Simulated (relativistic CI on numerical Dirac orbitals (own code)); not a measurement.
Method of calculation: Dirac-Coulomb-Breit CI, orbitals from a KLI potential per configuration, model QED (radiative potential, 1s self-energy scaled to tabulated hydrogen-like ionisation energies), unscaled Slater integrals (own radial code, finite nucleus).

The strongest absorption lines from the ground level of an ion, among the configurations computed and to levels below about 118 eV (vacuum wavelength in nm, gf): 10.481 (0.11), 10.526 (0.46), 10.551 (0.5), 10.688 (0.34), 10.738 (0.13), 11.200 (0.5), 11.289 (0.2), 11.449 (0.15).

**Question.** Which ion is it?
A. Pa18+
B. Pa16+
C. Pa14+
D. Fr12+

**Answer.** B. Pa16+ has 75 electrons and the ground level 4f¹⁴5s²5p⁶5d⁷ ⁴F9/2; the strongest line goes to 4f¹⁴5s²5p⁶5d⁶6p ⁴F°9/2. The pattern of lines fixes the number of electrons, and along that sequence the line energies rise steadily with the charge (about as its square where n changes within one kind of shell, about linearly where n is kept but much faster in heavy ions where fine structure, which grows about as Z⁴, sets the gap, and irregularly where shells cross), which fixes Z. Configurations outside the model, such as inner-shell arrays, can give stronger lines. At this charge energies of transitions that change n are usually good to better than 1 %, and those within a shell (Δn = 0) to a few per cent. Terms inside the open d or f shell come out 10 to 20 % too wide with unscaled integrals.

LS names give the leading component of a level, which can be under half, so a name can repeat, a term be missing and a line seem to break the LS rules.

Run time: the calculation behind this took 2.7 s of wall time on one thread (processor not recorded).
